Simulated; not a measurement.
Program: an electronic-structure code.

The input (input.yaml):

```yaml
crystal:
  lattice:
    - [5.718479, 0.0, 0.0]
    - [0.0, 5.718479, 0.0]
    - [0.0, 0.0, 5.718479]
  atoms:
    - { symbol: O, position: [0.84025398, 0.81221234, 0.43362015] }
    - { symbol: H, position: [0.9080049, 0.71504574, 0.55444945] }
    - { symbol: H, position: [0.95008409, 0.84746748, 0.31008623] }
    - { symbol: O, position: [0.09299412, 0.27251607, 0.02423067] }
    - { symbol: H, position: [0.19389314, 0.13372675, -0.03555554] }
    - { symbol: H, position: [0.1751983, 0.32257488, 0.15957921] }
    - { symbol: O, position: [0.37392421, -0.06201173, 0.93314831] }
    - { symbol: H, position: [0.49299475, -0.01101353, 0.8203599] }
    - { symbol: H, position: [0.28413684, -0.18776454, 0.84016879] }
    - { symbol: O, position: [0.16324652, 0.57275606, 0.7050767] }
    - { symbol: H, position: [0.11221125, 0.45906364, 0.83616008] }
    - { symbol: H, position: [0.3104477, 0.50481134, 0.65487256] }
    - { symbol: C, position: [0.61149641, 0.30295484, 0.50549107] }
    - { symbol: O, position: [0.70837406, 0.16890414, 0.670036] }
    - { symbol: H, position: [0.6480073, 0.49916909, 0.52809603] }
    - { symbol: H, position: [0.78829145, 0.03277237, 0.57781175] }
    - { symbol: H, position: [0.67110011, 0.26453531, 0.32233959] }
    - { symbol: H, position: [0.41162017, 0.28260021, 0.48729452] }
basis:
  ecutwfc: 420.0
kpoints:
  mp_grid: { grid: [1, 1, 1] }
hamiltonian:
  xc: lda
scf:
  occupations: { method: fermi_dirac, width: 0.05 }
  lower_state_search: "off"
  max_iter: 97
md:
  timestep: 0.75
  n_steps: 25
  ensemble: nve
  temperature: 400.0
  initial_velocities: maxwell_boltzmann
  seed: 286301
  friction: 0.01
```

Command:

```bash
$ dft run input.yaml --threads 1 --pin off --max-ram 3072MiB --backend cpu --events-out ev --progress --plain --runs-dir out
```

Problem. What happens when this is run?

Solution. The program refused the input.

```
Error: invalid value for `md.friction`: only applies to ensemble: nvt_langevin or npt_langevin — drop it or switch ensemble
```

The LDA dynamics run behind this (18 atoms in its input) lasted 0.02 s of wall time on one thread of Arm Neoverse V2. The host was shared with other jobs. The program was a development build.
